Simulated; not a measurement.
Computed with an electronic-structure code on PBE0-D4/def2-TZVP structures; ΔE is electronic, products minus reactants. CBS: MP2 limit from def2 TZ/QZ plus the TZ coupled-cluster correction, frozen cores. DFT in def2-TZVPP. For Ge outer-core shells are correlated without core-valence functions, which leaves a few kJ/mol of doubt a bond. Scalar relativity is left out up to krypton. One conformer a species, not always the lowest.

Consider the ligand exchange at a Ge–C bond: `O[SiH](O)/C=[CH]\[GeH3]` + `F[SiH](F)S` → `F[SiH](F)[S][GeH3]` + `C=C[SiH](O)O`.

`O[SiH](O)/C=[CH]\[GeH3]`:

Cartesian coordinates in Å:
```
O 1.514 0.221 -2.485
Si 0.176 0.363 -1.543
O -0.496 -1.084 -1.148
C 0.585 1.162 0.077
C 0.228 0.764 1.301
Ge -0.867 -0.768 1.838
H 2.281 -0.201 -2.096
H -0.748 1.165 -2.380
H -0.965 -1.571 -1.827
H 1.195 2.066 0.008
H 0.570 1.362 2.146
H -1.089 -0.603 3.356
H -0.147 -2.103 1.605
H -2.238 -0.773 1.149
```

`F[SiH](F)S`:

Cartesian coordinates in Å:
```
F 0.410 -1.429 0.826
Si 0.502 -0.063 0.027
F 0.655 -0.480 -1.494
S -1.214 1.117 0.329
H 1.691 0.685 0.459
H -2.043 0.170 -0.147
```

`F[SiH](F)[S][GeH3]`:

Cartesian coordinates in Å:
```
F -0.334 -0.922 -2.097
Si -0.813 0.400 -1.361
F -2.007 -0.063 -0.419
S 0.724 1.275 -0.245
Ge 0.894 -0.277 1.371
H -1.319 1.344 -2.369
H 0.638 -1.660 0.765
H 2.333 -0.144 1.879
H -0.117 0.047 2.475
```

`C=C[SiH](O)O`:

Z-matrix (Å, degrees):
```
Si
C 1 1.850
O 1 1.645 2 111.7
O 1 1.645 2 105.0 3 122.8
H 1 1.482 2 113.5 3 -116.0
C 2 1.331 1 123.3 3 -125.4
H 2 1.089 1 118.4 3 54.2
H 3 0.959 1 116.8 2 49.8
H 4 0.958 1 117.3 2 173.4
H 6 1.087 2 122.2 1 179.5
H 6 1.086 2 121.3 1 -0.5
```

| level | ΔE (kJ/mol) |
| --- | --- |
| r2SCAN-D4 | -76.9 |
| HF/def2-TZVPP | -84.3 |
| HF/def2-QZVPP | -85.1 |
| SCS-MP2/def2-QZVPP | -75.2 |

(1) What does CCSD(T)/CBS give? (An estimate is asked.)

Largest T1 diagnostic among the species: 0.012.

Answers

(1) The program gave: -73.3 kJ/mol. The listed levels differ from it by -3.6, -11.0, -11.8, -1.9 kJ/mol.

In def2-TZVPP, CCSD(T) changes the Hartree–Fock value by +14.3 kJ/mol (the triples alone add +1.1 kJ/mol) and MP2 changes it by +11.0 kJ/mol.

CCSD(T)/CBS has its own doubt, a few kJ/mol and more with outer-core shells, so smaller differences from it don't rank the levels.

Wall-clock times of runs on species here (6 to 14 atoms): PBE0-D4/def2-TZVPP single point (4 runs), 2.1 to 2.7 s each on 2 to 4 threads, plus one NVIDIA H100 GPU for one of the runs; MP2/def2-QZVPP single point (4 runs), 6.5 to 20 s each on 2 to 4 threads, plus one NVIDIA H100 GPU for one of the runs; PBE0-D4/def2-TZVP relaxation (4 runs), 19 to 47 s each on 2 to 4 threads, plus one NVIDIA H100 GPU for one of the runs; PBE0-D4/def2-TZVP vibrational analysis (2 runs), 78 s to 2.1 min each on 2 to 4 threads. They ran on various AMD EPYC, Arm Neoverse and Intel Xeon processors (where recorded). Some hosts and some GPUs were shared, so the times are rough. The program was a development build.
